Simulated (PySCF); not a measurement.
**Electron correlation in Lr⁶⁹⁺ (lawrencium, charge +69)**

Starting occupation: [Ar] 3d10 4s2 4p4, 4p1/2 with m_j = -1/2, +1/2, 4p3/2 with m_j = +1/2, +3/2. Calculation: PySCF 2.14, in an even-tempered Gaussian basis (15 s from 14 bohr⁻², ratio 2.8; 14 p from 18 bohr⁻², ratio 2.8; 9 d from 32 bohr⁻², ratio 2.8; 4 f from 76 bohr⁻², ratio 3); X2C-1e with screened-nucleus spin-orbit coupling, Gaussian nucleus. Frozen: [Ne]; 24 electrons correlated; the 74 highest virtual spinors left out.

MP2 pair energies summed by pair of shells (mhartree):

```
       pair   energy  share (%)
3d3/2-3d5/2  -186.57       18.0
3d5/2-3d5/2  -132.88       12.8
3d5/2-3p3/2   -60.92        5.9
3d3/2-3d3/2   -57.54        5.5
3d5/2-4p1/2   -49.63        4.8
3d3/2-3p3/2   -42.17        4.1
4p1/2-4p3/2   -40.32        3.9
3d5/2-4p3/2   -37.34        3.6
3d5/2-4s1/2   -34.06        3.3
4p3/2-4s1/2   -33.70        3.2
3d3/2-4p1/2   -31.29        3.0
3d3/2-4p3/2   -23.70        2.3
3d5/2-3p1/2   -23.55        2.3
3p3/2-3p3/2   -23.48        2.3
3d5/2-3s1/2   -23.21        2.2
3p1/2-3p3/2   -21.70        2.1
4p1/2-4s1/2   -21.29        2.0
3d3/2-4s1/2   -21.12        2.0
4p1/2-4p1/2   -20.65        2.0
3p3/2-4p1/2   -18.55        1.8
3p3/2-4s1/2   -17.04        1.6
3d3/2-3s1/2   -16.11        1.6
3d3/2-3p1/2   -15.93        1.5
3p3/2-4p3/2   -12.64        1.2
3p3/2-3s1/2   -12.23        1.2
4p3/2-4p3/2   -10.93        1.1
4s1/2-4s1/2    -8.77        0.8
3p1/2-3s1/2    -6.84        0.7
3p1/2-3p1/2    -5.69        0.5
3p1/2-4s1/2    -5.26        0.5
```

Total MP2 correlation energy: -1039.3 mhartree.

At this charge the one-electron X2C treatment keeps the bare 1/r₁₂, with no two-electron picture change or Breit term. The effect here is smaller than on the frozen 1s shell.

Timing: the PySCF run behind this took 8 s of wall time on one thread of Arm Neoverse V1. The host was shared with other jobs, which can slow a run. Work shared with other runs, such as the integrals, isn't counted.
